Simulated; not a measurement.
Consider the formal exchange of groups at a C–N bond: `FBN[CH2][SnH3]` + `C1=CC1` → `[SnH3][CH2]C1=CC1` + `NBF`.

Gas-phase electronic energies from the program, PBE0-D4/def2-TZVP geometries. CBS: MP2 limit from def2 TZ/QZ plus the TZ coupled-cluster correction, frozen cores. This one scheme is used for every species. def2 core potentials past Kr. For Sn outer-core shells are correlated without core-valence functions, which leaves a few kJ/mol of doubt a bond. One conformer a species, not always the lowest.

`FBN[CH2][SnH3]`:

Z-matrix (Å, degrees):
```
C
Sn 1 2.170
N 1 1.446 2 112.5
H 1 1.093 2 108.9 3 123.6
H 1 1.090 2 107.9 3 -120.1
H 2 1.712 1 107.7 3 -53.2
H 2 1.706 1 109.2 3 65.1
H 2 1.709 1 111.2 3 -173.1
B 3 1.391 1 126.6 2 -110.4
H 3 1.007 1 115.4 2 67.7
F 9 1.340 3 119.4 1 -0.8
H 9 1.196 3 121.3 1 179.1
```

`C1=CC1`:

```xyz
7

C     0.806   -0.033    0.344
C    -0.307    0.561    0.600
C    -0.317   -0.335   -0.600
H     1.837   -0.223    0.588
H    -0.884    1.231    1.214
H    -0.314    0.101   -1.599
H    -0.821   -1.301   -0.547
```

`[SnH3][CH2]C1=CC1`:

```xyz
13

Sn   -0.906    1.842   -0.357
C    -0.326    0.300    1.056
C     0.480   -0.706    0.385
C     1.613   -1.246    0.074
C     0.411   -1.844   -0.588
H    -1.814    3.031    0.470
H    -1.855    1.159   -1.598
H     0.506    2.536   -1.014
H     0.214    0.787    1.870
H    -1.256   -0.123    1.443
H     2.685   -1.282    0.159
H     0.027   -2.810   -0.255
H     0.219   -1.645   -1.646
```

`NBF`:

```xyz
6

N    -0.598   -0.412    0.054
B     0.516    0.412   -0.050
F     1.736   -0.137   -0.060
H    -1.535   -0.051    0.065
H    -0.534   -1.413    0.123
H     0.415    1.601   -0.132
```

```
            species  MP2/CBS(def2) energy (Eh)
   `FBN[CH2][SnH3]`                 -435.57617
           `C1=CC1`                 -116.41300
`[SnH3][CH2]C1=CC1`                 -370.85755
              `NBF`                 -181.16225
```

(1) Work out ΔE.

Largest T1 diagnostic among the species: 0.013.

Answers

(1) ΔE = (-370.85755) + (-181.16225) − (-435.57617) − (-116.41300) = -0.03063 Eh = -0.83 eV. CCSD(T)/CBS gives -0.74 eV.

Wall-clock times of runs on species here (6 to 13 atoms): PBE0-D4/def2-TZVP relaxation (4 runs), 1.4 to 98 s each on 2 to 4 threads, plus one NVIDIA H100 GPU for one of the runs; PBE0-D4/def2-TZVP vibrational analysis (3 runs), 9.5 s to 3.5 min each on 2 to 4 threads. They ran on various AMD EPYC and Arm Neoverse processors (where recorded). Some hosts and some GPUs were shared, and the program was a development build.
